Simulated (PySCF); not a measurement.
Two-component Hartree-Fock for Rf⁹²⁺ (rutherfordium, charge +92)

Start: [Ne] 3s2. Calculated with PySCF 2.14 in an even-tempered Gaussian basis (16 s from 15 bohr⁻², ratio 2.6; 15 p from 20 bohr⁻², ratio 2.6; 6 d from 20 bohr⁻², ratio 2.8; 4 f from 270 bohr⁻², ratio 2.8): generalised Hartree-Fock with the X2C-1e Hamiltonian and a Gaussian nucleus; spin-orbit coupling (SO) screened by Boettger's factors.

```tsv
spinor shell	electrons	ε, screened SO (eV)	weight of nominal j (screened SO)	rms radius, screened SO (bohr)
1s1/2	2	-167969.4	1.000	0.0125
2s1/2	2	-40811.5	1.000	0.0502
2p1/2	2	-39933.1	1.000	0.0414
3s1/2	2	-16476.1	1.000	0.122
```

Problem. Where does 2p3/2 lie, and what is the 2p spin-orbit splitting (screened SO)?

Solution. At -32579.0 eV, 7354.1 eV above 2p1/2.

```csv
quantity,screened SO
E (hartree),-25601.18737
M_J,0
⟨J²⟩,0.000
⟨L²⟩,0.182
⟨S²⟩,0.182
```

Breit and QED terms are absent; they matter most for the inner s and p1/2 levels.

Densities and radii are taken from the X2C orbitals without a picture-change correction, which distorts them close to the nucleus.
